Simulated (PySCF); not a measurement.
**Telling isomers of C₉H₉N apart by NMR**

[PySCF 2.14.0 with density-fitted response routines: shielding tensors at PBE0/pcSseg-1 (GIAO); GFN2-xTB structure; equivalent nuclei averaged; no relativistic terms; one computed conformer; isolated molecule]

δ = σ(ref) − σ, references computed at the same level: TMS for 1H (σ = 31.72 ppm), 13C (σ = 186.93 ppm). Where no couplings were computed, multiplicities follow the n + 1 count of equivalent neighbours, and m marks all less simple cases (inequivalent or close neighbours, rings, F or P nearby). Shifts are as computed. Against solution values, carbons near 30 ppm lie about +3 ppm off and those near 130 ppm about +5 ppm. Of 1211 compounds with measured shifts, 218 miss one by over three times the rms of a fit or turn the order of signals round; such compounds aren't used in these exercises. OH and NH positions are gas-phase values without hydrogen bonding to other molecules.

(1) Tabulate the signals of `C=C/C=C/c1ccccn1`, `Cc1c[nH]c2ccccc12` and their relative energies.

(2) What is the quickest way to tell C=C/C=C/c1ccccn1 from Cc1c[nH]c2ccccc12?

Answers

(1) 
```tsv
SMILES	carbon types	δC	δH	E rel. (kcal/mol)
C=C/C=C/c1ccccn1	1×C 7×CH 1×CH2	160.8, 155.6, 145.3, 144.3, 142.5, 138.4, 129.1, 128.7, 126.1	8.91 (d, 1H), 8.37 (m, 1H), 7.86 (m, 1H), 7.19 (d, 1H), 7.16 (m, 1H), 6.85 (m, 1H), 6.61 (d, 1H), 5.89 (m, 1H), 5.71 (m, 1H)	34.1
Cc1c[nH]c2ccccc12	3×C 5×CH 1×CH3	140.2, 132.3, 127.0, 124.8, 124.1, 123.7, 117.2, 114.3, 12.6	7.96 (d, 1H), 7.51 (m, 1H), 7.46 (m, 1H), 7.44 (m, 1H), 7.38 (br s, 1H), 6.93 (s, 1H), 2.56 (s, 3H)	0.0
```

Energies are electronic energies at PBE0/pcSseg-1 on these geometries, without zero-point or thermal terms, each for the one conformer computed, which needn't be the lowest.

(2) Both give the same number of carbon signals, but DEPT or the intensities differ. The first has a terminal =CH2 carbon at 129.1 ppm, the second a methyl carbon on an aromatic ring (CH3) at 12.6 ppm. Their most deshielded carbons lie at 160.8 and 140.2 ppm. In the proton spectra the most deshielded non-exchanging signals are 8.91 (d, 1H) and 7.96 (d, 1H).

Of two timed runs behind this (PBE0/pcSseg-1 NMR shielding; inputs of 19 atoms), the shorter needed 52 s of wall time and the longer 63 s, on one thread (processor not recorded).
